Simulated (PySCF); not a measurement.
Nuclear repulsion and electron count by hand

System: Cl3Si, charge +1, singlet, geometry from GFN2-xTB (a state made from the parent by changing its charge). Level: CCSD(T)/STO-3G run with PySCF. Sums are taken with unrounded values, so a last digit can differ.

Coordinates (Å):

```
atom         x         y         z
----  --------  --------  --------
Cl1    1.88651  -0.44902  -0.02618
Si2    0.00000   0.00000   0.00000
Cl3   -1.33244  -1.40916  -0.01137
Cl4   -0.55408   1.85818   0.03754
```

Problem. Work out the nuclear repulsion energy and the numbers of alpha and beta electrons.

Solution. In atomic units each pair adds Z_i Z_j / r_ij, with r in bohr (1 bohr = 0.529177 Å).
| pair | r (Å) | r (bohr) | Z_i Z_j | term (Eh) |
|---|---|---|---|---|
| Cl1-Si2 | 1.9394 | 3.6649 | 238 | 64.9400 |
| Cl1-Cl3 | 3.3591 | 6.3478 | 289 | 45.5274 |
| Cl1-Cl4 | 3.3591 | 6.3478 | 289 | 45.5274 |
| Si2-Cl3 | 1.9394 | 3.6649 | 238 | 64.9400 |
| Si2-Cl4 | 1.9394 | 3.6649 | 238 | 64.9400 |
| Cl3-Cl4 | 3.3591 | 6.3478 | 289 | 45.5274 |
The sum is 331.4022 Eh; PySCF gives 331.4022 Eh. The atomic numbers add up to 65, so at charge +1 there are 64 electrons; multiplicity 1 means 0 unpaired, so 32 alpha and 32 beta.
